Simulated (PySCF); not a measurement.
F4V, doublet, geometry from GFN2-xTB (such geometries of metal compounds can be far from the true shape) (the multiplicity is a formal guess); SCAN/6-31G* run with PySCF.

A correct input:

Here is a job for PySCF.
```python
from pyscf import gto, scf, dft

mol = gto.Mole()
mol.atom = '''
V 
F  1 1.640282
F  1 1.640282 2 138.485906
F  1 1.640282 3 97.215617 2 109.514634
F  1 1.640282 3 97.215617 4 140.970731
'''
mol.basis = '6-31g*'
mol.charge = 0
mol.spin = 1
mol.verbose = 4
mol.build()

mf = dft.UKS(mol)
mf.xc = 'scan'
mf.kernel()
```

It converges to -1343.46794 Eh.

Edit:
```diff
 mol.basis = '6-31g*'
-mol.charge = 0
+mol.charge = 1
 mol.spin = 1
```

Q: Predict the outcome of the edited job.

A: The charge was typed as 1. The program stops before any SCF cycle: `RuntimeError: Electron number 58 and spin 1 are not consistent`.

Edit:
```diff
 mf = dft.UKS(mol)
-mf.xc = 'scan'
+mf0 = mf
+mf = mf0.density_fit(auxbasis='def2-universal-jkfit')
+mf0.xc = 'scan'
 mf.kernel()
```

Q: Predict the outcome of the edited job.

A: xc was set on the first object after density_fit() had made a second one. The run ends without an error, but with the wrong result: -1338.84319 Eh against -1343.46794 Eh for the correct input (4.62 Eh). Signs: functional in use LDA,VWN in place of scan.

Edit:
```diff
 '''
-mol.basis = '6-31g*'
+mol.basis = '6-3g1*'
 mol.charge = 0
```

Q: What happens when this is run?

A: The basis name is misspelt as 6-3g1*. The program stops before any SCF cycle: `pyscf.lib.exceptions.BasisNotFoundError: 6-3g1*`.

Edit:
```diff
 F  1 1.640282 3 97.215617 2 109.514634
-F  1 1.640282 3 97.215617 4 140.970731
+F  1 1.640282 3 1.696733 4 140.970731
 '''
```

Q: What does the program do after this edit?

A: The angle in row 5 of the Z-matrix is in radians. The run ends without an error, but with the wrong result: -659.80346 Eh against -1343.46794 Eh for the correct input (683.66 Eh). Signs: nuclear repulsion 1229.58 Eh in place of 364.74 Eh; <S^2> 0.76 in place of 0.75.
